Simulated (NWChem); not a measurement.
```json
[
 {"": "A", "SMILES": "[SiH3][GaH2]", "formula": "GaSiH5", "geometry optimised at": "PBE0/def2-SVP"},
 {"": "B", "SMILES": "[NH2][Be][F]", "formula": "BeNH2F", "geometry optimised at": "PBE0-D3(BJ)/def2-TZVP"},
 {"": "C", "SMILES": "[OH][Ge][SH]", "formula": "GeH2SO, singlet", "geometry optimised at": "PBE0/def2-SVP"},
 {"": "D", "SMILES": "C[S][AlH2]", "formula": "CH5AlS", "geometry optimised at": "PBE0/def2-SVP"}
]
```

Rank by dipole moment, lowest first, as NWChem gives it at CAM-B3LYP/def2-SVP. Flexible species stand in one conformer each, which need not be the lowest.

A (0.20 D), C (0.87 D), D (1.42 D), B (2.29 D)
